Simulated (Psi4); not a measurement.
disilazane (H7NSi2), singlet, geometry from GFN2-xTB. Base run: MP2/def2-SVP (Psi4).

Input for Psi4:
```
memory 2 GB

molecule mol {
0 1
Si    1.493033   -0.294674    0.377757
N     0.071777   -0.112458   -0.595000
Si   -1.522670    0.358034   -0.109403
H     2.600860   -0.448419   -0.566127
H     1.616449    0.914355    1.188042
H     1.410228   -1.470968    1.253170
H     0.117434   -0.570145   -1.490852
H    -2.189297   -0.691900    0.671698
H    -2.257680    0.603145   -1.350981
H    -1.385520    1.564090    0.703100
}

set {
  basis def2-svp
  reference rhf
}

energy('mp2')
print_variables()
```

Each row names what was changed in the base input (with any setting that the change needs).

| change | ΔE vs base (eV) | SCF-reference <S^2> | SCF cycles | outcome |
|---|---|---|---|---|
| base | 0.00 | 0.000 | 10 | converged |
| reference = unrestricted | 0.00 | 0.000 | 10 | converged |
| charge = 1; multiplicity = 4 | - | - | - | not converged |
| charge = 0; multiplicity = 3 | ___ | ___ | 18 | converged |
| charge = 2; multiplicity = 1 | 27.00 | 0.000 | 14 | converged |
| charge = 1; multiplicity = 2 | 9.69 | 0.763 | 15 | converged |
| charge = -1; multiplicity = 2 | ___ | ___ | 16 | converged |
| charge = 0; multiplicity = 5 | 15.91 | 6.026 | 36 | converged |

Task: Some entries are withheld; supply them.

Result: 
- charge = 0; multiplicity = 3, ΔE vs base (eV): 6.57
- charge = 0; multiplicity = 3, SCF-reference <S^2>: 2.011
- charge = -1; multiplicity = 2, ΔE vs base (eV): 2.69
- charge = -1; multiplicity = 2, SCF-reference <S^2>: 0.758

Open shells are given as the SCF converged; they aren't shown to be the lowest states, and a large step between rows can be another state.

All states are at the same geometry, so the differences are vertical. Another spin state of an ion may lie lower. Anions depend strongly on diffuse functions, and one that lies above the neutral species isn't bound at this level. A row whose <S^2> is well above S(S+1) is a mixture of spin states.
